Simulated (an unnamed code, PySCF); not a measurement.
System: BiF, charge 0, multiplicity 3. 
Coordinates optimised at B3LYP-D3(BJ)/def2-TZVP (unnamed code):
```xyz
2

Bi     0.0000     0.0000    -0.1997
F      0.0000     0.0000     1.8414
```
Charge 0, spin multiplicity 3.

Total electronic energies in hartree. Correlated levels leave the core frozen; radicals and triplets are spin-unrestricted; no spin-orbit term is included. Frozen are the shells of the preceding noble gas and the d and f shells that filled before the atom's block. Past Kr the def2 sets carry scalar-relativistic core potentials. CBS(X,Y): correlation extrapolated as X^-3; Hartree-Fock from the larger set. The bracket is a focal-point correction in the basis named.

```tsv
level	program	energy (Eh)
HF/def2-TZVPD	PySCF	-313.07304
HF-D3(BJ)/def2-TZVPD	PySCF + dftd3	[?]
SVWN5/def2-TZVPD	unnamed code	-313.62180
PBE-D3(BJ)/def2-TZVPD	unnamed code + dftd3	-314.46765
PBE-D4/def2-TZVPD	unnamed code + dftd4	-314.46789
B97M-V/def2-TZVPD	unnamed code	[?]
B3LYP/def2-TZVPD	unnamed code	-314.60477
PBE0-D4/def2-TZVP	unnamed code + dftd4	-314.43481
BHLYP/def2-TZVPD	unnamed code	[?]
LC-wPBE-D4/def2-TZVPD	unnamed code + dftd4	-314.51248
RPA@PBE/def2-QZVPP	unnamed code	-313.61925
MP2/def2-SVPD	unnamed code	-313.20524
CCSD/def2-SVP	unnamed code	-313.17964
RI-MP2/CBS(def2-TZVPPD,def2-QZVPPD)+[CCSD(T)-MP2]/def2-QZVPPD	unnamed code	-313.4754
CCSD(T)/CBS(def2-TZVPPD,def2-QZVPPD)	unnamed code	-313.4746
```

Question: Fill in the missing entries.

Answer: 
- HF-D3(BJ)/def2-TZVPD, energy (Eh): -313.07941
- B97M-V/def2-TZVPD, energy (Eh): -314.48529
- BHLYP/def2-TZVPD, energy (Eh): -314.37694
